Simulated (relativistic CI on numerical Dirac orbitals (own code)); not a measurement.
One change at a time: Rg44+

Base calculation: Dirac-Coulomb-Breit CI, KLI orbitals optimised for each configuration, model QED (radiative potential, 1s self-energy scaled to tabulated hydrogen-like ionisation energies up to Z = 110 and extrapolated), unscaled Slater integrals.

CI space (outside the closed core [Kr] 4d10): 4f14.5s2.5p5, 4f14.5s2.5p4.5d, 4f14.5s.5p6, 4f14.5s2.5p4.5f, 4f14.5s.5p5.5d, 4f14.5s2.5p4.5g, 4f14.5s.5p5.5f, 4f14.5s2.5p3.5d.5f, 4f14.5s.5p5.5g, 4f14.5s2.5p4.6s, 4f13.5s2.5p6, 4f14.5s.5p4.5d2, 4f14.5p6.5d, 4f14.5s2.5p4.6p, 4f14.5p6.5f, 4f14.5s2.5p3.5f.6s, 4f14.5s.5p4.5d.6s, 4f14.5p6.6s, 4f14.5s2.5p4.6d, 4f14.5s.5p5.6s, 4f13.5s2.5p5.5d, 4f14.5s2.5p3.5f.5g, 4f14.5s.5p4.5d.5g, 4f14.5p6.5g, 4f14.5p5.5d2, 4f14.5p4.5d3, 4f14.5p4.5d2.5f, 4f14.5p4.5d2.5g, 4f14.5s2.5p3.5d.6s, 4f14.5s2.5p2.5d2.6s, 4f14.5s2.5p2.5d.5f.6s, 4f14.5s.5p3.5d2.6s, 4f14.5s2.5p2.5d.5g.6s, 4f14.5s.5p3.5d.5f.6s, 4f14.5s2.5p3.6s2, 4f14.5s2.5p2.5d.6s2, 4f14.5s2.5p2.5f.6s2, 4f14.5s.5p3.5d.6s2, 4f14.5s2.5p2.5g.6s2, 4f14.5s.5p3.5f.6s2. Double excitations out of closed p, d and f shells are left out; levels of such configurations are missing from the list, as are those of other unlisted configurations, and high levels can miss mixing partners. These lack a partner that the ground configuration has and come out too high: 4f14.5s2.5p4.6s, 4f13.5s2.5p6, 4f14.5s2.5p4.6p, 4f14.5s2.5p4.6d, 4f13.5s2.5p5.5d.

Variants: (1) valence Slater integrals scaled by 0.9. Shifts of the energy above 4f14.5s2.5p5 2P°_3/2, in eV, for the lowest level and the first level of each name with at least 55 % of one term (blank where a level changes its place among those of its configuration and J or its character, or is not in the variant):

```
                   Level     Base    Δ(1)
    4f14.5s2.5p5 2P°_3/2    0.000   0.000
  4f14.5s2.5p4.5d 2D_3/2  171.152  -0.262
  4f14.5s2.5p4.5d 4F_9/2  201.093  +0.782
  4f14.5s2.5p4.5d 2P_1/2  205.090  +0.491
    4f14.5s2.5p5 2P°_1/2  246.364  +0.170
      4f14.5s.5p6 2S_1/2  360.871  +1.375
  4f14.5s2.5p4.5d 4D_1/2  400.818  +1.536
  4f14.5s2.5p4.5d 2G_7/2  409.060  +0.714
 4f14.5s2.5p4.5f 4D°_1/2  416.227  +0.176
4f14.5s2.5p4.5f 4G°_11/2  426.039  +0.239
 4f14.5s2.5p4.5f 2F°_7/2  433.495  -0.568
  4f14.5s2.5p4.5d 2G_9/2  449.190  +0.795
  4f14.5s2.5p4.6s 4P_5/2  510.952  +0.556
  4f14.5s2.5p4.6s 2P_3/2  513.816  +0.269
  4f14.5s.5p5.5d 4P°_1/2  518.984  +1.375
  4f14.5s2.5p4.6s 2S_1/2  520.107  -0.318
  4f14.5s.5p5.5d 2P°_1/2  538.333  -0.549
  4f14.5s.5p5.5d 2F°_5/2  539.491  -0.662
  4f14.5s.5p5.5d 4F°_9/2  561.392  +1.193
  4f14.5s.5p5.5d 4D°_7/2  569.294  +0.390
```

At this charge energies of transitions that change n are usually good to better than 1 %, and those within a shell (Δn = 0) to a few per cent.

Ionisation energy from the two ground configurations alone: base 1816.02 eV.

LS names give the leading component of a level, which can be under half, so a name can repeat, a term be missing and a line seem to break the LS rules.

Cost: two timed runs behind this took 12 s of wall time each, on one thread of Intel Xeon Platinum 8375C (Ice Lake). The hosts were shared, so the times are rough.
